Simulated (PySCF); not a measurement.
# H2BS (charge 1, multiplicity 1)

Level of theory: B3LYP-D3(BJ)/def2-TZVP (PySCF). In this run the bonds changed from the drawn structure B[S+].

```
Property                            Result
-------------  ---------------------------
HOMO                             -15.76 eV
LUMO                              -9.66 eV
HOMO–LUMO gap                      6.10 eV
total energy                  -11536.28 eV
cost           very roughly 5 core-seconds
```

```xyz
4

B     -0.1914    -0.6002    -0.4006
S      1.0438     0.4734    -0.0156
H      0.1808     1.4973    -0.2995
H     -1.0332    -1.3705    -0.6623
```
Charge +1, spin multiplicity 1.
